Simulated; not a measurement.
Input (B2GP-PLYP/def2-TZVPD):

Input:
```yaml
crystal:
  periodic: [false, false, false]
  atoms:
    - {symbol: C, position_ang: [2.39412494, 1.05370165, 0.87034403]}
    - {symbol: C, position_ang: [1.73844890, -0.17020547, 0.34083955]}
    - {symbol: C, position_ang: [0.69985936, -0.13663585, -0.72158626]}
    - {symbol: C, position_ang: [-0.78610718, -0.20331296, -0.24936399]}
    - {symbol: C, position_ang: [-1.09924580, 0.97409198, 0.67900451]}
    - {symbol: C, position_ang: [-1.04587409, -1.52212793, 0.48522044]}
    - {symbol: C, position_ang: [-1.68244609, -0.12659058, -1.48954538]}
    - {symbol: H, position_ang: [2.44316355, 1.84012176, 0.11209695]}
    - {symbol: H, position_ang: [3.40983668, 0.85172978, 1.22002558]}
    - {symbol: H, position_ang: [1.85278365, 1.48362007, 1.72724919]}
    - {symbol: H, position_ang: [1.94912249, -1.11463654, 0.82860163]}
    - {symbol: H, position_ang: [0.84908662, -0.97824258, -1.40926803]}
    - {symbol: H, position_ang: [0.81578179, 0.77771893, -1.31361125]}
    - {symbol: H, position_ang: [-2.15361865, 0.96956937, 0.96478568]}
    - {symbol: H, position_ang: [-0.88870189, 1.92800731, 0.18963537]}
    - {symbol: H, position_ang: [-0.50580354, 0.92606358, 1.59295705]}
    - {symbol: H, position_ang: [-0.82093896, -2.37851325, -0.15516363]}
    - {symbol: H, position_ang: [-0.43286371, -1.60257243, 1.38427972]}
    - {symbol: H, position_ang: [-2.09319165, -1.59573440, 0.78697896]}
    - {symbol: H, position_ang: [-1.52395005, 0.80886511, -2.03126739]}
    - {symbol: H, position_ang: [-1.47568789, -0.95128046, -2.17556125]}
    - {symbol: H, position_ang: [-2.73757861, -0.17824123, -1.21121581]}
basis:
  gaussian:
    orbitals: def2-TZVPD
hamiltonian:
  xc: {name: B2GP-PLYP}
magnetization: {spin_polarized: true, initial_magnetization: 1}
correlation: {electrons: outside_noble_gas}
```

Output:

```
Functional definition: B2GP-PLYP
integrals: 2.06 GiB planned
2772 factors; integrals over basis functions are off by at most 7.5e-4 eV
0.62 GiB of the device are held for the grids
3.13 GiB of device memory are held for the factors and their scratch space
mean field: 5.31 GiB planned
mean field evaluation 1: about -7473.7287 eV, gradient 4.3e1 eV
mean field evaluation 2: about -7473.7607 eV, gradient 4.3e1 eV
mean field evaluation 4: about -7482.9864 eV, gradient 4.1e0 eV
mean field evaluation 8: about -7483.0903 eV, gradient 3.4e-1 eV
mean field evaluation 16: about -7483.0920 eV, gradient 1.2e-3 eV
mean field -7483.09197516 eV, -274.9985578654 hartree, gradient 6.0e-6 eV, S^2 0.758815; 0 other end points of the search recorded, 0 dependent functions left out
7 core orbitals not correlated
reference -7483.09215032 eV, -274.9985643023 hartree; 22, 21 occupied and 365, 366 virtual orbitals, 2772 factors
second order -36.86419689 eV of doubles, -0.00000000 eV of singles
Total energy: -7496.36326120 eV, -275.4862686317 hartree
```

It need not be the lowest isomer of its formula.
